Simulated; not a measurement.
Reactions of `[SiH3][Ga]([Cl])[Cl]`.

Calculated with an electronic-structure code (gas phase, PBE0-D4/def2-TZVP geometries, no zero-point term in ΔE). CBS: MP2 limit from def2 TZ/QZ plus the TZ coupled-cluster correction, frozen cores. This one scheme is used for every species. DFT in def2-TZVPP. For Br, Ga, Se outer-core shells are correlated without core-valence functions, which leaves a few kJ/mol of doubt a bond. Scalar relativity is left out up to krypton. Each species was taken in one conformer, which may not be the lowest. Close contacts that the SMILES don't draw, and that count in the energies: O···B 1.68 Å in `BCO`.

```
                                                                          reaction  CCSD(T)/CBS(def2) (kcal/mol)
`[SiH3][Ga]([Cl])[Cl]` + `O=C[SiH](O)Cl` → `O=C[SiH](Cl)O[SiH3]` + `[Cl][GaH][Cl]`                             ?
            `[SiH3][Ga]([Cl])[Cl]` + `CC(=O)O` → `O=C(O)C[SiH3]` + `[Cl][GaH][Cl]`                           9.0
                        `[SiH3][Ga]([Cl])[Cl]` + HBr → `[Cl][Ga]([Cl])[Br]` + SiH₄                         -20.7
                    `[SiH3][Ga]([Cl])[Cl]` + CH₃NH₂ → `CN[SiH3]` + `[Cl][GaH][Cl]`                          -3.3
                    `[SiH3][Ga]([Cl])[Cl]` + `BCO` → `BCO[SiH3]` + `[Cl][GaH][Cl]`                         -13.0
        `[SiH3][Ga]([Cl])[Cl]` + `CO[SiH2]C` → `CO[SiH2]C[SiH3]` + `[Cl][GaH][Cl]`                           5.9
                        `[SiH3][Ga]([Cl])[Cl]` + H₂S → `[SH][Ga]([Cl])[Cl]` + SiH₄                             ?
                      `[SiH3][Ga]([Cl])[Cl]` + CH₃OH → `C[O][Ga]([Cl])[Cl]` + SiH₄                          -4.8
   `[SiH3][Ga]([Cl])[Cl]` + `[SiH3]C[SeH]` → `[SiH3]C[Se][SiH3]` + `[Cl][GaH][Cl]`                             ?
```

Problem. Fill in the missing values. (Estimate.)

Solution. The program gave: `[SiH3][Ga]([Cl])[Cl]` + `O=C[SiH](O)Cl` → `O=C[SiH](Cl)O[SiH3]` + `[Cl][GaH][Cl]`: -17.5 kcal/mol; `[SiH3][Ga]([Cl])[Cl]` + H₂S → `[SH][Ga]([Cl])[Cl]` + SiH₄: -13.9 kcal/mol; `[SiH3][Ga]([Cl])[Cl]` + `[SiH3]C[SeH]` → `[SiH3]C[Se][SiH3]` + `[Cl][GaH][Cl]`: -7.0 kcal/mol.

Largest T1 diagnostic: 0.015, for `CC(=O)O`.

Wall-clock times of runs on species here (2 to 15 atoms): PBE0-D4/def2-TZVPP single point (21 runs), 0.25 to 8 s each on 2 to 4 threads, plus one NVIDIA H100 GPU for one of the runs; PBE0-D4/def2-TZVP vibrational analysis (18 runs), 2.9 s to 3.5 min each on 2 to 4 threads, plus one NVIDIA H100 GPU for one of the runs. They ran on various AMD EPYC, Arm Neoverse and Intel Xeon processors (where recorded). Some hosts and some GPUs were shared, and the program was a development build.
